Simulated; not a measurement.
A set of 12 reactions (isomerisation), with CCSD(T)/CBS values in kJ/mol:

```json
{"reaction": "`CC/C=C/N` → `C=CN(C)C`", "ΔE": "48.4"}
{"reaction": "`C[SiH2]C1C=N1` → `C=C=C(N)[SiH3]`", "ΔE": "-9.6"}
{"reaction": "`CC(=O)O[SiH2]Cl` → `O=CC[SiH](O)Cl`", "ΔE": "7.8"}
{"reaction": "`CC(=O)O[SiH2]Cl` → `O[SiH2]/C(O)=C\\Cl`", "ΔE": "225.0"}
{"reaction": "`N[SiH]1C=C([SiH3])O1` → `C[SiH]1N=C[SiH2]O1`", "ΔE": "-202.6"}
{"reaction": "`B[SiH](C)CF` → `CB[SiH](C)F`", "ΔE": "-259.0"}
{"reaction": "`CC/C=C/N` → `CN1CCC1`", "ΔE": "76.1"}
{"reaction": "`COC1=NC1` → `CC(N)=C=O`", "ΔE": "-111.6"}
{"reaction": "`[SiH3]CC=S` → `C1CS[SiH2]1`", "ΔE": "-100.3"}
{"reaction": "`N=CB[SiH3]` → `C=NB[SiH3]`", "ΔE": "-131.2"}
{"reaction": "`C=C=CCF` → `CC1=C(F)C1`", "ΔE": "89.1"}
{"reaction": "`C=C=CCF` → `CC1=CC1F`", "ΔE": "37.1"}
```

Isolated molecules relaxed with PBE0-D4/def2-TZVP; ΔE leaves out vibrations. CCSD(T)/CBS is the MP2 limit (def2-TZVPP, def2-QZVPP) plus CCSD(T) − MP2 in def2-TZVPP, frozen cores. Double bonds are as drawn, so ΔE can hold a change between cis and trans. Functionals use def2-TZVPP. B3LYP here is the variant with VWN-RPA as its local correlation; programs differ in this. One conformer a species, not always the lowest.

**Question.** Give the mean, mean absolute and largest difference (level minus CCSD(T)/CBS, kJ/mol) for: PBE-D4, PBE0-D4, B3LYP-D4, ωB97M-V, B2PLYP, r2SCAN, CCSD/def2-TZVPP, CCSD(T)/def2-TZVPP, HF/def2-QZVPP, MP2/def2-QZVPP, SCS-MP2/def2-QZVPP, HF/CBS(def2), MP2/CBS(def2), CCSD/CBS(def2). (Best estimate.)

**Answer.** The calculation gave: 
```csv
level,mean,mean absolute,largest
PBE-D4,-3.0,8.7,-19.6
PBE0-D4,-4.0,8.1,-18.1
B3LYP-D4,0.2,9.0,-21.5
ωB97M-V,-0.5,3.9,7.5
B2PLYP,1.4,5.8,10.8
r2SCAN,-1.0,6.1,-16.5
CCSD/def2-TZVPP,1.8,3.3,10.0
CCSD(T)/def2-TZVPP,1.7,3.1,5.9
HF/def2-QZVPP,7.9,13.8,43.8
MP2/def2-QZVPP,-3.3,6.0,-15.4
SCS-MP2/def2-QZVPP,-0.1,3.7,8.8
HF/CBS(def2),7.8,13.8,43.8
MP2/CBS(def2),-4.0,6.1,-16.0
CCSD/CBS(def2),0.1,1.8,4.2
```

The largest T1 diagnostic in the set is 0.017, for `C=NB[SiH3]` (customary mark 0.02).

CCSD(T)/CBS is a level of theory with its own doubt, and the functionals carry their triple-zeta basis error, so these figures describe this set and don't rank the functionals.

Wall times of runs on species here (10 to 14 atoms): PBE-D4/def2-TZVPP single point (21 runs), 0.95 to 15 s each on 2 to 4 threads, plus one NVIDIA H100 GPU for 2 of the runs; B97M-V/def2-TZVPP single point (14 runs), 2.5 to 19 s each on 2 to 4 threads; MP2/def2-QZVPP single point (21 runs), 6 to 47 s each on 2 to 4 threads, plus one NVIDIA H100 GPU for 2 of the runs; PBE0-D4/def2-TZVP vibrational analysis (14 runs), 60 s to 4 min each on 2 to 4 threads. They ran on various AMD EPYC, Arm Neoverse and Intel Xeon processors (where recorded). Some hosts and some GPUs were shared, and the program was a development build.
